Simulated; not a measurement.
Ne III, configuration [He] 2s2 2p4. All-electron calculation, scalar-relativistic Kohn-Sham, PBE, spin-unpolarised, spherical densities, finite nucleus; Fermi nuclear charge, rms radius 3.0055 fm. Program: a radial shooting solver on a logarithmic mesh with Libxc functionals.

Local quantities along the radius. ELF = 1/(1 + alpha^2) is the electron localisation function; alpha = (tau - tau_W)/tau_unif compares the Pauli kinetic energy density with that of the uniform gas; 4 pi r^2 rho is in e/bohr. tau is taken from the large components.

| r (bohr) | ELF | alpha | 4 pi r^2 rho |
|---|---|---|---|
| 0.009213 | 1.000 | 0.005117 | 0.5641 |
| 0.01134 | 1.000 | 0.005408 | 0.8185 |
| 0.01385 | 1.000 | 0.005782 | 1.160 |
| 0.01692 | 1.000 | 0.006280 | 1.626 |
| 0.02083 | 1.000 | 0.006986 | 2.276 |
| 0.02545 | 1.000 | 0.007930 | 3.094 |
| 0.03133 | 1.000 | 0.009332 | 4.165 |
| 0.03827 | 1.000 | 0.01132 | 5.407 |
| 0.04674 | 1.000 | 0.01436 | 6.809 |
| 0.05755 | 1.000 | 0.01948 | 8.324 |
| 0.07029 | 0.999 | 0.02796 | 9.651 |
| 0.08654 | 0.998 | 0.04436 | 10.63 |
| 0.1057 | 0.994 | 0.07627 | 10.93 |
| 0.1291 | 0.979 | 0.1464 | 10.42 |
| 0.159 | 0.905 | 0.3245 | 9.099 |
| 0.1942 | 0.638 | 0.7532 | 7.392 |
| 0.239 | 0.261 | 1.682 | 5.776 |
| 0.292 | 0.138 | 2.497 | 4.955 |
| 0.3566 | 0.199 | 2.008 | 5.105 |
| 0.4391 | 0.468 | 1.067 | 6.004 |
| 0.5363 | 0.726 | 0.6145 | 6.876 |
| 0.6603 | 0.835 | 0.4444 | 7.020 |
| 0.8064 | 0.859 | 0.4052 | 6.118 |
| 0.985 | 0.837 | 0.4411 | 4.466 |
| 1.213 | 0.751 | 0.5757 | 2.608 |
| 1.481 | 0.559 | 0.8878 | 1.239 |
| 1.824 | 0.259 | 1.694 | 0.4370 |
| 2.228 | 0.062 | 3.875 | 0.1183 |
| 2.721 | 0.008 | 11.21 | 0.02227 |

On this mesh the ELF has minima near r = 0.29 bohr, which separate the shells, and maxima near 0.81 (0.86).

Self-consistent cycle (total energy in hartree, residual of the potential): 1: -126.057888, 3e+00; 2: -126.400184, 2e+00; 3: -126.595220, 1e-01; 4: -126.596293, 1e-01; 5: -126.597386, 1e-02; 6: -126.597405, 8e-05; 7: -126.597405, 2e-05; 8: -126.597405, 3e-07; 9: -126.597405, 2e-07; 10: -126.597405, 1e-07; 11: -126.597405, 5e-08; 12: -126.597405, 1e-08; 13: -126.597405, 2e-10.

Time and hardware: the calculation behind this took 0.03 s (wall time) on one thread of Arm Neoverse V2. The host was shared with other jobs.
